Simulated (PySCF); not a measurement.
Species: `[H]/N=C\C(=C)NC=O`. The columns A, B, C and D hold Mulliken, IAO, Hirshfeld and ESP-fitted charges (e) of one PBE0/pcSseg-1 density (PySCF), in a shuffled order. Coordinates in Å (GFN2-xTB); the density's dipole moment is (-0.01, -1.55, 0.20) D.

```tsv
atom	x	y	z	A	B	C	D
C1	-0.303	1.608	-0.302	-0.096	-0.039	-0.506	-0.324
C2	-0.354	0.281	-0.150	+0.037	-0.049	+0.074	+0.056
C3	-1.593	-0.452	-0.458	+0.044	+0.119	+0.345	+0.035
N4	-1.850	-1.682	-0.390	-0.229	-0.346	-0.759	-0.422
N5	0.721	-0.498	0.296	-0.088	-0.495	-0.282	-0.306
C6	1.964	-0.080	0.643	+0.144	+0.422	+0.450	+0.313
O7	2.377	1.048	0.632	-0.246	-0.412	-0.485	-0.453
H8	-1.167	2.146	-0.648	+0.054	+0.122	+0.180	+0.160
H9	0.586	2.171	-0.086	+0.044	+0.160	+0.273	+0.191
H10	-2.407	0.180	-0.797	+0.056	+0.111	+0.081	+0.156
H11	-1.098	-2.295	-0.073	+0.101	+0.147	+0.399	+0.225
H12	0.530	-1.490	0.361	+0.130	+0.184	+0.205	+0.265
H13	2.590	-0.938	0.955	+0.049	+0.077	+0.025	+0.105
```

Question: Which column most likely holds the ESP-fitted charges?

Answer: C. Σ q r misses the density's dipole by 0.02 D (C), 0.53 D (A), 0.85 D (D), 2.68 D (B). Charges fitted to the outside potential are the only set here that is tied to the molecule's multipoles.

Question: And the Hirshfeld charges?

Answer: A. The mean sizes are 0.101 e (A), 0.206 e (B), 0.231 e (D), 0.313 e (C), and Hirshfeld charges are commonly the smallest of these schemes.

As computed, A = Hirshfeld, B = Mulliken, C = ESP-fitted, D = IAO. Hydrogens on carbon: Hirshfeld +0.04 to +0.06, Mulliken +0.08 to +0.16, ESP-fitted +0.02 to +0.27, IAO +0.11 to +0.19 e.

The IAO scheme projects the occupied orbitals on a minimal set of polarised atomic orbitals and counts the electrons in each atom's part of it. The Mulliken scheme gives each basis function's population to the atom it is centred on and halves the overlap population of two atoms between them.

Isolated species at its GFN2-xTB geometry (one conformer only).

Shape of the structure used: `[H]/[N:4]=[CH:3]\[C:2](=[CH2:1])[NH:5][CH:6]=[O:7]`: C1–C2–C3–N4 180°, C1–C2–N5–C6 0°, C2–N5–C6–O7 0°.

Run time: the PBE0/pcSseg-1 NMR shielding run behind this (13 atoms in its input) needed 30 s of wall time on one thread of Arm Neoverse N1, with a peak memory of 0.7 GiB. The host was shared, so the time is rough.
